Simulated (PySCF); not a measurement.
SMILES Cl[SiH2]CC[Si](Cl)(Cl)Cl (CAM-B3LYP/def2-SVP optimised geometry):

```
14

Si     1.128    -0.633     3.565
Cl     0.929    -0.342     5.611
C     -0.619    -0.710     2.858
C     -0.820    -1.360     1.479
Si    -0.162    -0.449     0.000
Cl    -0.806    -1.363    -1.718
Cl     1.896    -0.449     0.000
Cl    -0.809     1.500     0.000
H      1.841    -1.917     3.346
H      1.921     0.499     3.033
H     -1.033     0.311     2.865
H     -1.202    -1.270     3.607
H     -0.378    -2.371     1.443
H     -1.896    -1.500     1.279
```

Computed with CAM-B3LYP/def2-TZVP in PySCF.

### Question
What are the frontier orbital energies and the dipole moment?

### Answer
HOMO-2 -10.56 eV, HOMO-1 -10.30 eV, HOMO -10.08 eV, LUMO 0.94 eV, LUMO+1 1.09 eV; dipole moment 1.64 D.

On the same geometry PBE/def2-TZVP (PySCF) gives HOMO-2 -7.85 eV, HOMO-1 -7.53 eV, HOMO -7.39 eV, LUMO -1.14 eV, LUMO+1 -0.89 eV; dipole moment 1.64 D.

Meta-Löwdin charges at CAM-B3LYP/def2-TZVP: Si1 0.72, Cl2 -0.32, C3 -0.44, C4 -0.45, Si5 1.01, Cl6 -0.27, Cl7 -0.28, Cl8 -0.28, H9 -0.11, H10 -0.10, H11 0.13, H12 0.13, H13 0.13, H14 0.14.
